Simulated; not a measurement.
Cost and result up the ladder for the cluster BC7 (8 atoms). Charge 0, multiplicity 2. Geometry: PBE-D4/def2-SVP.

Cartesian coordinates in Å:
```
B -0.9548 -0.7888 -0.8163
C 1.7429 -0.2438 0.9264
C -1.8391 0.3688 -0.9404
C 0.9937 -1.1180 0.2007
C -0.0254 1.6348 0.5324
C 0.9616 0.8255 0.8324
C -0.9878 1.0530 -0.2189
C 0.1090 -1.7314 -0.5162
```

The program on 4 threads of Arm Neoverse V2 on a shared host. Times are rough, and most runs start from the orbitals of an earlier one. CAM-B3LYP-D4/def2-TZVP serves as the yardstick here, not as an exact answer. Differences are given only for rows in sets of like size (and for xTB, whose basis is part of the method), since another set adds its own error. Binding counts from free atoms at the same level (B doublet, C triplet; other spins of the atoms weren't run), without zero-point energy or a counterpoise term.

B3LYP takes the VWN-RPA correlation. Correlated methods freeze 8 core orbitals. The rows differ in basis, and correlated rows in double-zeta sets carry the largest basis error. In CCSD on the charge 0 doublet the largest single amplitude is 0.21, so its Hartree–Fock determinant may place the open shell otherwise than the density functionals do. The structure comes from a short search, and lower isomers may exist.

Run but left out: HF/6-31G, HF/def2-TZVP, HF/def2-TZVPD, MP2/def2-TZVP (⟨S²⟩ 1.23 to 1.34, where a pure state has 0.75).

Correlated methods converge slowly with the basis, most of all in double-zeta sets.

```tsv
level	functions	wall time	binding energy per atom (eV)	difference from CAM-B3LYP-D4/def2-TZVP (eV)	remarks
B3LYP-D4/6-31G	72	1.4 s	5.37	–	–
PBE-D4/def2-SVP	112	1.6 s	6.23	–	–
LDA (SPW92)/def2-TZVP	248	2.1 s	6.87	1.25	–
PBE0-D4/def2-SVP	112	2.1 s	5.94	–	–
PBE-D4/def2-TZVP	248	4.5 s	6.12	0.51	–
PBE-D4/def2-TZVPD	296	7 s	6.12	0.51	–
PBE0-D4/def2-TZVP (with forces)	248	8 s	5.84	0.22	–
r2SCAN-D4/def2-TZVP	248	8.5 s	5.80	0.18	–
CAM-B3LYP-D4/def2-TZVP	248	8.5 s	5.62	0.00	–
RPA@PBE/def2-TZVP	248	8.5 s	5.02	-0.60	–
PBE0-D4/def2-TZVPD	296	10 s	5.84	0.22	–
CCSD(T)/def2-SVP	112	31 s	5.39	–	large T1 (0.047), spin-contaminated (⟨S²⟩ 1.23)
```
